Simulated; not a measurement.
Rb4+, configuration [Ar] 3d10 4s2 4p3. Method: scalar-relativistic Kohn-Sham, PBE, spin-polarised, spherical densities, point nucleus; open shells are filled with parallel spins first (spin-orbit coupling, left out, can overturn this in heavy ions); computed with a radial shooting solver on a logarithmic mesh with Libxc functionals.

Unscreened Slater integrals over Kohn-Sham orbitals (cm^-1). They are taken over the spin-up orbitals.

F0(4p,4p): 130670
F2(4p,4p): 69767
F0(4p,4s): 137180
G1(4p,4s): 93479
F0(4p,3d): 167910
F2(4p,3d): 38661
G1(4p,3d): 13070
G3(4p,3d): 12332
F0(4p,3p): 168060
F2(4p,3p): 38132
G0(4p,3p): 9815.0
G2(4p,3p): 11541
F0(4s,4s): 145030
F0(4s,3d): 183550
G2(4s,3d): 16187
F0(4s,3p): 183770
G1(4s,3p): 13900
F0(3d,3d): 383480
F2(3d,3d): 185450
F4(3d,3d): 117070
F0(3d,3p): 380670
F2(3d,3p): 183380
G1(3d,3p): 219450
G3(3d,3p): 137160
F0(3p,3p): 382100
F2(3p,3p): 191910

Derived for the open shells (J is the average intra-shell exchange parameter used in DFT+U). 4p: J = F2/5 = 13950 cm^-1.

Time and hardware: the run behind this took 0.18 s on one thread (processor not recorded).
